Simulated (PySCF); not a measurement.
## Electron correlation in Mn (manganese, neutral)

[Ar] 3d5 4s1 5s1, high-spin 8S determinant (an excited configuration). Computed with PySCF 2.14 in aug-cc-pVTZ (8s7p5d3f2g, 93 functions), with the non-relativistic Hamiltonian (point nucleus). Frozen: [Ar]; 7 electrons correlated.

| level | correlation energy (mhartree) |
| --- | --- |
| CCSD | -96.97 |
| (T) | -1.70 |
| CCSD(T) | -98.67 |

Diagnostics: T1 = 0.015, D1 = 0.0494, largest double amplitude 0.052.

Is a single reference adequate?

Yes: T1 lies below 0.03 and no double amplitude reaches 0.07.
